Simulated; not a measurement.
Two structures of C3H10Si, closed shell, reached by relaxing down either side of one saddle point (PBE0-D4/def2-TZVP). Energies are electronic, without zero-point energy. Computed with an electronic-structure code (basis: def2-TZVPP and def2-QZVPP); correlated methods freeze the cores. Extrapolation: Hartree–Fock as exp(−7.88 √X), correlation as X^−2.97. First:

```xyz
14
angstrom
Si -0.3862 0.5973 0.9311
C 1.2041 -0.1289 0.2444
C 1.2840 -0.1112 -1.2795
C -1.8946 -0.3310 0.3225
H -1.8491 -1.3833 0.6143
H -0.3456 0.5610 2.4217
H -0.4877 2.0277 0.5165
H 2.0426 0.4294 0.6751
H 1.3035 -1.1541 0.6192
H 0.4835 -0.7035 -1.7305
H 1.1958 0.9058 -1.6714
H 2.2319 -0.5197 -1.6394
H -1.9735 -0.2844 -0.7662
H -2.8087 0.0949 0.7422
```

Second:

```csv
atom,x (Å),y (Å),z (Å)
Si1,-1.3758,0.9907,1.4435
C2,1.7214,-0.4725,0.0173
C3,1.0928,-0.8207,-1.3198
C4,-2.4727,0.7074,0.1783
H5,1.2230,-0.9938,0.8394
H6,-1.1450,0.0183,2.5323
H7,-0.5778,2.2307,1.5449
H8,1.6602,0.6008,0.2189
H9,2.7783,-0.7486,0.0513
H10,1.1576,-1.8926,-1.5217
H11,0.0367,-0.5414,-1.3416
H12,1.5921,-0.3004,-2.1408
H13,-2.6361,1.4265,-0.6159
H14,-3.0549,-0.2046,0.1139
```

Q: Which bonds change from the first to the second?

A: C₃H₁₀Si (CC[SiH2]C) → CH₄Si ([CH2][SiH2]) + C₂H₆ (CC); bonds formed: C2–H5; bonds broken: Si1–C2, C4–H5.

Q: Give the saddle point's structure and its height above each. (Judge from chemistry; the value comes from the calculation.)

A: The calculation gives: 397.0 kJ/mol above the first and 188.8 kJ/mol above the second (CCSD(T) at an estimated basis limit (MP2 extrapolated from triple and quadruple zeta, plus CCSD(T) − MP2 in triple zeta)).
```xyz
14
angstrom
Si -0.6952 0.8248 0.9371
C 0.9398 -0.3843 0.1941
C 1.2253 -0.2251 -1.2870
C -2.0340 -0.1525 0.3767
H -0.3778 -0.6449 0.2736
H -0.3653 0.7700 2.3826
H -0.1367 2.0641 0.3144
H 1.5502 0.2900 0.8119
H 1.1648 -1.3881 0.5704
H 0.5599 -0.8586 -1.8802
H 1.0706 0.8077 -1.6095
H 2.2524 -0.4986 -1.5368
H -2.4093 -0.0471 -0.6366
H -2.7446 -0.5572 1.0893
```

The T1 diagnostic stays at or below 0.012. The restricted Hartree–Fock reference is unstable towards an unrestricted one at one or more of these structures.

Labels in which every atom is bracketed show which atoms are joined, not bond orders.

For scale, one of the runs: CCSD(T)/def2-TZVPP, 275 basis functions, launched by `dft run in.yaml --threads 4 --pin off --events-out ev --progress --plain --max-ram 9574MiB`. The run took 2.7 min on 4 CPU threads of an Arm Neoverse V2 (shared host), with 7.4 GiB of host memory at its peak.
